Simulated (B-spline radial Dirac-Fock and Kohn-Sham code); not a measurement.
EELS cross sections of the Hf L2 (2p1/2) edge

System: neutral hafnium in the configuration [Xe] 4f14 5d2 6s2. Model: the first Born approximation with generalised oscillator strengths from a Dirac-Hartree-Slater potential (longitudinal and transverse terms; continuum final states only, so no white lines or fine structure). Program: a radial finite-basis atomic code. The edge is taken at 10739.0 eV (tabulated value).

Input of the calculation (task.json; shells as n, l, electrons):

```json
{"items": [{
  "Z": 72,
  "q": 0,
  "cfg": [[1, 0, 2], [2, 0, 2], [2, 1, 6], [3, 0, 2], [3, 1, 6], [3, 2, 10], [4, 0, 2], [4, 1, 6], [4, 2, 10], [4, 3, 14], [5, 0, 2], [5, 1, 6], [5, 2, 2], [6, 0, 2]],
  "A": 180,
  "rrms": 5.347,
  "do": "eels",
  "beams": [[60, 5], [60, 10], [60, 20], [80, 50], [100, 5], [100, 100], [120, 5], [120, 20], [120, 50], [200, 20], [200, 50], [300, 5], [300, 10], [300, 20]],
  "edges": {"L2": 10739.0}
}]}
```

Run with: `python xray2_run.py task.json out`

Edge shape dσ/dE in barn per eV:

| E − edge (eV) | 100 kV, 5 mrad | 200 kV, 50 mrad | 300 kV, 5 mrad |
| --- | --- | --- | --- |
| 1 | 8.77e-05 | 0.0110 | 0.000348 |
| 3 | 9.10e-05 | 0.0115 | 0.000361 |
| 6 | 9.42e-05 | 0.0119 | 0.000374 |
| 10 | 9.72e-05 | 0.0122 | 0.000386 |
| 15 | 9.89e-05 | 0.0125 | 0.000392 |
| 20 | 9.88e-05 | 0.0125 | 0.000391 |
| 30 | 9.63e-05 | 0.0122 | 0.000380 |
| 40 | 9.45e-05 | 0.0120 | 0.000372 |
| 50 | 9.38e-05 | 0.0119 | 0.000369 |
| 65 | 9.37e-05 | 0.0119 | 0.000369 |
| 80 | 9.32e-05 | 0.0118 | 0.000367 |
| 100 | 9.21e-05 | 0.0117 | 0.000362 |
| 125 | 9.11e-05 | 0.0116 | 0.000358 |
| 150 | 9.02e-05 | 0.0115 | 0.000355 |
| 200 | 8.81e-05 | 0.0113 | 0.000346 |
| 250 | 8.62e-05 | 0.0111 | 0.000338 |
| 300 | 8.42e-05 | 0.0109 | 0.000330 |

For the first setting the maximum lies 15 eV above the edge. The intensity 300 eV above the edge is 85 % of the maximum.
